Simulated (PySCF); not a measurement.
Constitutional and geometric isomers with formula CH5NSi2. Isolated molecules, 0 K electronic values unless said otherwise. One relaxed conformer stands for each flexible species; it need not be the lowest. Strings in code marks are SMILES.

B3LYP has the VWN-RPA correlation part, as in Gaussian. Delta-SCF ions had no search for a lower state. Excitations are Tamm–Dancoff values on a coarser integration grid. The basis has no diffuse functions, so Rydberg states are missing or too high.

A: `[SiH2]1[SiH2]N=C1`
B: `C(/[SiH]=N\[H])=[SiH2]` (N–Si–C–Si torsion 180°)
C: `N[SiH]=C=[SiH2]`
D: `[SiH2]1C(=N)[SiH2]1`
E: `N(=[SiH2])C=[SiH2]` (Si–C–N–Si torsion 180°)
F: `C1N=[SiH][SiH2]1`

Order them by HOMO (lowest first) at the level B3LYP-D3(BJ)/def2-TZVP (PySCF).

A (-6.57 eV), B (-6.52 eV), F (-6.36 eV), D (-6.17 eV), C (-5.66 eV), E (-5.28 eV)
